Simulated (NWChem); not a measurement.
|  | SMILES | formula | geometry optimised at |
|---|---|---|---|
| A | [NH2][Ge][NH2] | GeN2H4, singlet | B3LYP/6-31G* (spherical d) |
| B | [F][Cs] | CsF | PBE0-D3(BJ)/def2-TZVP |
| C | [Ge]=[Se] | GeSe, singlet | PBE0-D3(BJ)/def2-TZVP |
| D | BI | BH2I | PBE0/def2-SVP |

Q: Rank by static isotropic polarisability, lowest first, as NWChem gives it at PBE/def2-SVPD; def2 core potentials past Kr. Flexible species stand in one conformer each, which need not be the lowest.

A: B (33.0 bohr³), D (52.3 bohr³), A (54.7 bohr³), C (61.6 bohr³)
